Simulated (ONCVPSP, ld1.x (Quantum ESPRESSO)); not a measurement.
**Hardness and transferability of assorted potentials**

Generated with ld1.x 7.5 (TM, RRKJ, ultrasoft, PAW), atompaw 4.2 or ONCVPSP 4.0.1. The cutoff is in Ry: for ld1.x and atompaw files where the sum of valence levels is converged to 10 mRy in a Bessel basis, for ONCV files where the hardest occupied wave has 1 mHa per electron of residual kinetic energy. The error is the largest all-electron minus pseudo excitation energy over each file’s own four to seven test configurations (ionisations up to +4, promotions, holes and added fractions of an electron), all of which were solved. The labels leave out finer settings (local radius, basis sizes, second energies), which also bear on the numbers. Spin-polarised tests are not counted. The rows are a selection from randomly drawn settings: files with unsolved tests, undetermined cutoffs or missed reference levels are left out.

A true bound ghost makes a file unfit for plane-wave use even where its test errors are small: the radial tests pick states by their node count and pass the ghost by.

| element | potential | cutoff (Ry) | largest error (meV) | bound ghosts |
| --- | --- | --- | --- | --- |
| In | ONCV, PBEsol, fully relativistic, rc 2.15/1.85 (sp), local p, core correction yes, reference 5s2, qcut 2.4/4.1, projectors 1/0 | 54 | -52 | none |
| Cs | ONCV, PBE, scalar-relativistic, rc 3.10/2.10/2.45 (spd), local smoothed, core correction no, reference 5s2 5p6 6s1, qcut 4.9/3.8/4, projectors 2/2/1 | 57 | -128 | none |
| Ta | ONCV, PBE, scalar-relativistic, rc 1.70/2.10/3.00 (spd), local smoothed, core correction no, reference 5s2 5p6 5d3 6s2, qcut 8.2/8.2/5, projectors 2/2/3 | 44 | +26 | none |
| Cm | ONCV, PBE, fully relativistic, rc 2.05/1.90/1.45/1.25 (spdf), local smoothed, core correction yes, reference 5d10 5f7 6s2 6p6 6d1 7s1.5, qcut 4.5/4.6/13.1/12.3, projectors 2/1/2/1 | 124 | +2.2 | s, p3/2, p1/2 |
| No | ONCV, PBE, scalar-relativistic, rc 2.15/2.55/2.60/1.40 (spdf), local smoothed, core correction yes, reference 5f14 6s2 6p6 7s1, qcut 6.1/5.1/4.3/10.7, projectors 2/2/3/2 | 107 | +101 | s |

Task: Fill in the row for Hf: ONCV, PBE, scalar-relativistic, rc 2.20/2.05/3.00 (spd), local smoothed, core correction yes, reference 5s2 5p6 5d2.5 6s1.5, qcut 4.9/7.2/5.6, projectors 2/2/2.

Result: cutoff 20 Ry, largest error +4.1 meV, bound ghosts: none.

Task: Fill in the row for La: RRKJ, PBEsol, scalar-relativistic, rc 1.45/3.00/3.30/1.85 (spdf), local s, core correction yes, reference 4f0 5s2 5p6 5d1 6s0 6p0.

Result: cutoff 45 Ry, largest error +207 meV, bound ghosts: none.

Timing: 7 timed runs behind this took 3.5 to 7.7 s of wall time each (median 5.3 s), on one thread (processor not recorded).
